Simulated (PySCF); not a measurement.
Ionisation energy of Rn+ by level of theory

Rn+ [Xe] 4f14 5d10 6s2 6p5 (2P) → Rn(2+) [Xe] 4f14 5d10 6s2 6p4 (3P), as a difference of total energies. Computed with PySCF 2.14 in aug-cc-pwCVTZ-PP with ECP60MDF (8s7p6d4f1g, 96 functions), with scalar relativity through the core potential. Correlated levels: valence: 5s2 5p6 5d10 frozen; valence and next inner shell: nothing frozen outside the core potential. The calculations carry no spin-orbit coupling.

| method | ionisation energy (eV) |
| --- | --- |
| UHF | 18.832 |
| LDA | 20.161 |
| PBE | 19.822 |
| PBE0 | 19.859 |
| r2SCAN | 19.814 |
| TPSSh | 19.839 |
| BLYP | 19.771 |
| B97-3 | 19.800 |
| BHandHLYP | 19.842 |
| MP2 (valence) | 19.548 |
| SCS-MP2 (valence) | 19.557 |
| MP2 (valence and next inner shell) | 19.795 |
| SCS-MP2 (valence and next inner shell) | 19.728 |

**Question.** How much does correlation contribute at MP2 (valence and next inner shell)?

**Answer.** 19.795 − (18.832) = 0.963 eV, measured against UHF.

Spin-orbit coupling is strong in these open shells (close to jj coupling). The scalar numbers leave it out and a first-order estimate fails, so it can dominate the gap to the real levels.

Errors of the correlated levels include the incompleteness of this basis and the frozen core.

For comparison: 18.99 ± 0.06 eV (theoretical estimate listed by NIST; NIST Atomic Spectra Database, ionization energies).
